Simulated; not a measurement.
Saddle point of CH4BBrS, closed shell (CH₄BBrS ([CH3][B]([SH])[Br]) → CH₃BS ([CH3][B][S]) + HBr; bonds formed: Br2–H4; bonds broken: B1–Br2, S3–H4), PBE0-D4/def2-TZVP structure:

```tsv
atom	x (Å)	y (Å)	z (Å)
B1	-0.5459	-0.0801	-0.0281
Br2	0.6607	-0.8896	-2.0872
S3	-2.1097	-0.4844	-0.4848
H4	-0.9387	-0.8934	-1.6735
C5	0.5327	0.4814	0.8946
H6	0.0679	0.8506	1.8138
H7	1.0683	1.3031	0.4135
H8	1.2649	-0.2876	1.1517
```

Energies are electronic, without zero-point energy. Barriers and step energies count from the start structure reached by relaxing down the imaginary mode; all methods use the PBE0-D4 structures, on which another method's saddle can fall below an end. Basis: def2-TZVPP, with def2-QZVPP for the basis limit; cores frozen in the correlated methods. Filled d shells of the heavier atoms are correlated. The def2 sets are not built for correlating such inner shells, so the correlated values are less sure here. B3LYP uses VWN-RPA correlation. Extrapolation: Hartree–Fock as exp(−7.88 √X), correlation as X^−2.97.

| method | barrier (kcal/mol) | step energy (kcal/mol) |
| --- | --- | --- |
| SPW92 | 35.87 | 30.08 |
| PBE-D4 | 36.88 | 25.65 |
| BLYP-D4 | 37.17 | 21.37 |
| r2SCAN-D4 | ? | 26.27 |
| B97M-V | ? | 24.16 |
| PBE0-D4 | 42.01 | 27.87 |
| B3LYP-D4 | 41.55 | 23.68 |
| r2SCAN0-D4 | ? | 27.99 |
| BHLYP-D4 | 47.58 | 26.37 |
| CAM-B3LYP-D4 | 45.24 | 25.22 |
| wB97X-V | 47.20 | 27.86 |
| wB97M-V | 44.62 | 25.95 |
| B2PLYP | 43.10 | 23.62 |
| PBE-QIDH | 45.37 | 28.53 |
| RPA on PBE | 44.96 | 24.21 |
| HF | 55.39 | 24.55 |
| MP2 | 43.85 | 25.53 |
| CCSD | 48.28 | 25.44 |
| CCSD(T) | 45.37 | 24.78 |

Fill in the withheld barriers. (Judge from chemistry; the value comes from the calculation.)

The calculation gives: r2SCAN-D4 39.65; r2SCAN0-D4 43.29; B97M-V 42.69 kcal/mol. Each is the energy of the saddle less that of the start structure, by the same method.

For comparison, the barrier by CCSD(T) at an estimated basis limit (MP2 extrapolated from triple and quadruple zeta, plus CCSD(T) − MP2 in triple zeta) is 44.60 kcal/mol.

T1 diagnostic: at most 0.014. The end structure is not quite a true minimum (one mode of 35i cm⁻¹).

Labels in which every atom is bracketed show which atoms are joined, not bond orders.

For scale, one of the runs: CCSD(T)/def2-TZVPP, 208 basis functions, launched by `dft run in.yaml --threads 4 --pin off --events-out ev --progress --plain --max-ram 9574MiB`. Time: 110 s of wall clock on 4 CPU threads of an Intel Xeon; the host was shared. Peak host memory: 2.8 GiB.
